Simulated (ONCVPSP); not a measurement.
**Es, ONCV: configuration errors across variants**

ONCVPSP 4.0.1 input, shortened (lines: element, Z, core and valence counts, functional; n l f; lmax; l rc ep ncon nbas qcut; lloc lpopt rc5 dvloc0; l nproj debl; icmod fcfact rcfact), PBE, scalar-relativistic:

```
  Es 99.00   13    4        4      upf
    1    0    2.00
    2    0    2.00
    2    1    6.00
    3    0    2.00
    3    1    6.00
    3    2   10.00
    4    0    2.00
    4    1    6.00
    4    2   10.00
    4    3   14.00
    5    0    2.00
    5    1    6.00
    5    2   10.00
    5    3   11.00
    6    0    2.00
    6    1    6.00
    7    0    2.00
    3
    0    2.50    0.00    3    8    4.70
    1    2.55    0.00    4    7    4.90
    2    2.35    0.03    5    9    3.50
    3    1.45    0.00    4    9   12.80
    4    4    1.35    3.00
    0    2    1.80
    1    2    4.00
    2    2    3.20
    3    2    0.90
    3    5.00    1.65
```

In the d channel the program set the typed energies aside and used 0.050, 3.250 Ha.

All-electron excitation energies from the reference (eV): (1) 5f11 6s2 6p6 7s1 6.664; (2) 5f11 6s2 6p6 7s0 19.143; (3) 5f10 6s2 6p6 7s0 45.491; (4) 5f11 6s2 6p6 7s1.5 2.650.

2 further variants failed, have other tests or too few solved ones, and are left out.

A true bound ghost makes a file unfit for plane-wave use even where its test errors are small: the radial tests pick states by their node count and pass the ghost by.

Errors AE − PS in meV (a dash: test not solved or not reliable):

```tsv
change	(1)	(2)	(3)	(4)	bound ghosts	GHOST(+) flags above zero
base	-5.4	-18	+31	-2.0	none	none
f: rc 1.04; local potential polynomial inside 1.04 bohr (lpopt 4, dvloc0 3 Ha)	-5.5	-18	+26	-2.0	s	p, d
f: rc 1.2; local potential polynomial inside 1.20 bohr (lpopt 4, dvloc0 3 Ha)	-5.4	-19	+24	-2.0	none	s
f: rc 1.3; local potential polynomial inside 1.30 bohr (lpopt 4, dvloc0 3 Ha)	-5.4	-18	+26	-2.0	none	s
f: rc 1.44	-5.4	-18	+31	-2.0	none	none
f: rc 1.8	-5.3	-18	+55	-2.0	none	none
```

Give the same row for: f: rc 1.68.

-5.3, -18, +44, -2.0; bound ghosts: none; GHOST(+) flags above zero: none.

Timing: 7 timed runs behind this needed 8.2 to 9 s of wall time each (median 8.3 s), on one thread (processor not recorded).
